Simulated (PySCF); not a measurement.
An unknown gives this computed stick spectrum. The calculation used TDDFT wB97X-D/def2-SVPD, vertical, gas phase, core orbitals frozen in the response in PySCF 2.14.0, density-fitted response routines. Geometries: PBE0-D3(BJ)/def2-SVP, one conformer each.

```
state  E (eV)  λ (nm)       f
   S1    5.36   231.1   0.209
   S2    5.93   208.9  0.0067
   S3    6.32   196.1  0.0036
   S4    6.64   186.8   0.020
   S5    6.76   183.4   0.035
   S6    7.11   174.4   0.016
   S7    7.28   170.3   0.010
   S8    7.53   164.7   0.032
   S9    7.76   159.9   0.032
  S10    7.97   155.5   0.018
```

Triplets computed (Tamm–Dancoff): 3.59, 5.38, 5.91, 6.56 eV.

Question: Which candidate is it? All have the formula C5H12N2Si.
A. `C1CN(C2CC2)[SiH2]N1`
B. `C[SiH](N1CCC=N1)C`
C. `C1CN(C[C@@H]1N=C)[SiH3]`

Answer: B. Its S1 lies at 5.36 eV; the nearest of the others has S1 at 5.01 eV. S1 is HOMO→LUMO (95%). Löwdin shares by element: HOMO nitrogen 53%, carbon 24% or more (atoms not listed hold the other 22%); LUMO nitrogen 41%, carbon 36% or more (atoms not listed hold the other 23%). At the same level the other candidates give, for their lowest levels:
- `C=N[C@@H]1CCN([SiH3])C1`: 5.01 eV (f 0.001); 5.93 eV (f 0.010); 6.20 eV (f 0.001); 6.79 eV (f 0.005); 6.92 eV (f 0.032); T1 4.25 eV; HOMO -8.23, LUMO 1.43 eV
- `C1CN(C2CC2)[SiH2]N1`: 5.92 eV (f 0.009); 6.09 eV (f 0.006); 6.26 eV (f 0.006); 6.71 eV (f 0.016); 6.96 eV (f 0.015); T1 5.78 eV; HOMO -7.96, LUMO 2.13 eV

Without π bonds the low states are Rydberg-like; a valence basis with one diffuse set may place them up to an eV too high.

Time and hardware: 3 timed runs behind this (TDDFT wB97X-D/def2-SVPD; inputs of 20 atoms) took 2.2 to 10 min of wall time each, on one thread of Arm Neoverse V2 or Intel Xeon at 2.5 GHz. The hosts were shared with other jobs, which can slow a run.
